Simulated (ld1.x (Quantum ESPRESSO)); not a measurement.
Building the PAW potential for magnesium (PBEsol, non-relativistic).

The input file (ld1.x (Quantum ESPRESSO) 7.5):

```
&input
   title='Mg', zed=12., rel=0, dft='PBESOL', iswitch=3,
   config='[Ne] 3s2 3p0',
   nld=2, rlderiv=1.70, eminld=-8.0, emaxld=5.0, deld=0.04
 /
 &inputp
   pseudotype=3, lpaw=.true., tm=.true., lloc=-2, rcloc=1.45,
   nlcc=.true., new_core_ps=.true., rcore=1.10,
   which_augfun='PSQ', rmatch_augfun=1.05,
   file_pseudopw='Mg.UPF', file_wfcaegen='ae.wfc', file_wfcncgen='nc.wfc', file_beta='beta', file_chi='chi', file_wfcusgen='us.wfc'
 /
4
2S  1  0   2.00   0.00  1.00  1.30  0.0
3S  2  0   2.00   0.00  1.00  1.30  0.0
2P  2  1   6.00   0.00  1.25  1.55  0.0
3P  3  1   0.00   0.00  1.25  1.55  0.0
 &test
   configts(1)='2s2 2p6 3s2 3p0'
 /
```

Command:

```bash
ld1.x < Mg.in > Mg.out
```

Resulting log (shortened: banner, matrices, multipoles, cross overlaps and the repeated all-electron block are left out):

```
Program LD1 v.7.5
     --------------------------- All-electron run ----------------------------

     Mg

     atomic number is 12.00
     dft =PBESOL   lsd =0 sic =0 latt =0  beta=0.20 tr2=1.0E-14
     Exchange-correlation= PBESOL
                           (   1   4  10   8   0   0   0)
     mesh =1129 r(mesh) = 100.99726 a.u. xmin = -7.00 dx = 0.01250
     1 Ry =  13.60569312 eV

     n l     nl                  e(Ry)          e(Ha)          e(eV)
     1 0     1S 1( 2.00)       -92.1814       -46.0907     -1254.1925
     2 0     2S 1( 2.00)        -5.8286        -2.9143       -79.3015
     2 1     2P 1( 6.00)        -3.4245        -1.7123       -46.5929
     3 0     3S 1( 2.00)        -0.3434        -0.1717        -4.6725
     3 1     3P 1( 0.00)        -0.0965        -0.0482        -1.3128

     final scf error:  9.4E-15 reached in  26 iterations

     Etot =    -399.035432 Ry,    -199.517716 Ha,   -5429.153632 eV

     Ekin =     398.206687 Ry,     199.103343 Ha,    5417.877976 eV
     Encl =    -956.933989 Ry,    -478.466995 Ha,  -13019.750197 eV
     Eh   =     191.391670 Ry,      95.695835 Ha,    2604.016323 eV
     Exc  =     -31.699799 Ry,     -15.849899 Ha,    -431.297734 eV

     normalization and overlap integrals

     s(1S/1S) =  1.000000  <r> =   0.1311  <r2> =    0.0232  r(max) =   0.0854
     s(2S/2S) =  1.000000  <r> =   0.7001  <r2> =    0.5903  r(max) =   0.5502
     s(2P/2P) =  1.000000  <r> =   0.6901  <r2> =    0.6124  r(max) =   0.4796
     s(3S/3S) =  1.000000  <r> =   3.1582  <r2> =   11.6948  r(max) =   2.5602
     s(3P/3P) =  1.000000  <r> =   4.5543  <r2> =   25.0788  r(max) =   3.4994

     ------------------------ End of All-electron run ------------------------

     --------------------- Generating PAW atomic setup --------------------

      Generating local potential from pseudized AE potential:
      Matching radius rcloc =   1.4500
      Enforcing V''(0)=0 (lloc=-2)

      Local pseudo, rcloc= 1.441 Estimated cut-off energy=    14.65 Ry

      Computing core charge for nlcc:

       r > 1.11 : true rho core
      Core charge pseudized with two Bessel functions
      Integrated core pseudo-charge :   0.00
      Wfc-us  2S rcutus= 1.304  Estimated cut-off energy=    31.48 Ry
      Wfc-us  3S rcutus= 1.304  Estimated cut-off energy=    66.22 Ry
      Wfc-us  2P rcutus= 1.553  Estimated cut-off energy=    35.11 Ry
      Wfc-us  3P rcutus= 1.553  Estimated cut-off energy=    68.23 Ry

     Required augmentation: PSQ   radius:    1.050000

     Q pseudized with Bessel functions
     Expected ecutrho=     263.0026 due to l1=  1   l2=  1

     Estimated PAW energy = -140.225314 Ryd

     ------------------- End of pseudopotential generation -------------------

     Computing logarithmic derivative in   1.70551
     Computing logarithmic derivative in   1.70551
     Computing the partial wave expansion
     R is outside the sphere for l=    0 j= 0.00
     R is outside the sphere for l=    0 j= 0.00
     R is outside the sphere for l=    1 j= 0.00
     R is outside the sphere for l=    1 j= 0.00

     ---------------------- Testing the pseudopotential ----------------------

     Mg

     atomic number is 12.00   valence charge is 10.00
     dft = SLA  PW   PSX  PSC   lsd =0 sic =0 latt =0  beta=0.20 tr2=1.0E-14
     mesh =1129 r(mesh) = 100.99726 xmin = -7.00 dx = 0.01250

     n l     nl             e AE (Ry)        e PS (Ry)    De AE-PS (Ry)
     1 0     2S   1( 2.00)       -5.82855       -5.82855       -0.00000
     2 1     2P   1( 6.00)       -3.42452       -3.42452       -0.00000
     2 0     3S   1( 2.00)       -0.34342       -0.34342       -0.00000
     3 1     3P   1( 0.00)       -0.09649       -0.09649        0.00000

     eps = 8.9E-17  iter =  3

     Etot =    -399.035432 Ry,    -199.517716 Ha,   -5429.153632 eV
     Etotps =  -140.225314 Ry,     -70.112657 Ha,   -1907.862588 eV

     Ekin =     130.452709 Ry,      65.226355 Ha,    1774.899531 eV
     Encl =    -337.480759 Ry,    -168.740379 Ha,   -4591.659638 eV
     Ehrt =      98.502535 Ry,      49.251267 Ha,    1340.195257 eV
     Ecxc =     -31.699799 Ry,     -15.849900 Ha,    -431.297739 eV
     (Ecc =      -0.000002 Ry,      -0.000001 Ha,      -0.000022 eV)

     ---------------------- End of pseudopotential test ----------------------
```

Generation and configuration tests took about 0.54 s on one core of a shared server CPU.
